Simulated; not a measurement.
Results of a calculation; reference values are marked as such.
Dispersion coefficients C6 (hartree bohr^6) between ground-configuration atoms and ions, from the Casimir-Polder integral (3/pi) of alpha_A(iw) alpha_B(iw). Level of theory: scalar-relativistic Kohn-Sham, LDA (Slater exchange, VWN5 correlation), spin-polarised, spherical densities, finite nucleus; open shells are filled with parallel spins first (spin-orbit coupling, left out, can overturn this in heavy ions); Fermi nuclear charge, rms radius of each element as measured or else 0.836 A^(1/3) + 0.57 fm (a radial shooting solver on a logarithmic mesh with Libxc functionals). Response by self-consistent Sternheimer equations with the Hartree and adiabatic LDA kernel, the relativistic mass of each level held fixed and spin-orbit coupling left out. For heavy and open-shell atoms this level of theory can miss by tens of per cent.

C6     Pb3+   Mo3+   Pd2+    Hs+   Cu2+     Os    O3+     Ir
Pb3+  47.09
Mo3+  35.33  26.58
Pd2+  41.60  31.29  36.83
Hs+   114.8  85.96  101.1  300.6
Cu2+  20.50  15.37  18.11  48.94  8.985
Os    146.3  108.9  128.1  405.1  61.35  576.2
O3+   7.622  5.731  6.745  18.77  3.306  24.00  1.239
Ir    137.5  102.5  120.6  377.2  57.83  531.5  22.55  491.1

Static polarisabilities (bohr^3): Pb3+ ([Xe] 4f14 5d10 6s1) 8.271, Mo3+ ([Kr] 4d3) 5.915, Pd2+ ([Kr] 4d8) 6.961, Hs+ ([Rn] 5f14 6d5 7s2) 27.97, Cu2+ ([Ar] 3d9) 3.248, Os ([Xe] 4f14 5d6 6s2) 51.38, O3+ ([He] 2s2 2p1) 1.338, Ir ([Xe] 4f14 5d7 6s2) 45.32. The combination rule 2 Ca Cb / ((alpha_b/alpha_a) Ca + (alpha_a/alpha_b) Cb) gives 31.29 for Mo3+-Pd2+, against 31.29 from the integral.

Timing: 8 timed runs behind this needed 0.17 to 2.1 s of wall time each (median 1.1 s), on one thread (processor not recorded).
